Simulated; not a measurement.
Someone proposes this structure and relaxes it. [disilylmethane]+ (intended: bonds 2 C–H, 2 C–Si, 6 H–Si), reference geometry (rough parent molecule geometry).

```xyz
11

Si     1.4455     0.7265     0.0136
C      0.2309    -0.7285    -0.1292
Si    -1.5971    -0.2480     0.0713
H      2.8232     0.2502    -0.1552
H      1.1527     1.7152    -1.0263
H      1.3149     1.3482     1.3330
H      0.4853    -1.4785     0.6203
H      0.3671    -1.2112    -1.0974
H     -1.9690     0.7154    -0.9669
H     -1.8066     0.3483     1.3923
H     -2.4469    -1.4376    -0.0553
```
Charge +1, spin multiplicity 2.

Question: Where does a relaxation with PBE0/def2-TZVP, unrestricted take it?

Answer: After 8 energy evaluations the energy has fallen by 18.7 kcal/mol and the intended bonds are there. The end point (C2v): first-order saddle, 122i cm⁻¹. The lowest imaginary mode moves mainly the six silyl hydrogens (H4, H5, H6, H9, H10, H11). The symmetry of the start probably held the run here.
Followed downhill from there, the structure relaxes by a further 0.58 kcal/mol and now the bonds are those of the previous point (now against before: another conformation, H–Si–C–Si torsions 43/84/158° against 64/180°). The end point (C2): minimum.

Final geometry:
Distances (Å): Si1–C2 1.970, Si1–H4 1.499, Si1–H5 1.477, Si1–H6 1.472, C2–Si3 1.970, C2–H7 1.091, C2–H8 1.091, Si3–H9 1.472, Si3–H10 1.477, Si3–H11 1.499; angles (°): C2–Si1–H4 90.7, C2–Si1–H5 110.8, C2–Si1–H6 108.1, H4–Si1–H5 113.6, H4–Si1–H6 115.9, H5–Si1–H6 114.9, Si1–C2–Si3 93.1, Si1–C2–H7 108.5, Si1–C2–H8 117.1, Si3–C2–H7 117.1, Si3–C2–H8 108.5, H7–C2–H8 111.7, C2–Si3–H9 108.1, C2–Si3–H10 110.8, C2–Si3–H11 90.7, H9–Si3–H10 114.9, H9–Si3–H11 115.9, H10–Si3–H11 113.6.

At the end point <S²> = 0.76. Bonds are judged by distance (1.2 times the sum of covalent radii, 1.32 for bridging hydrogen, 1.5 where pieces are held stiffly; atoms across a flat four-ring of two O, N, S or halogen bridges, and doubly bridged s-block atoms, are not joined).
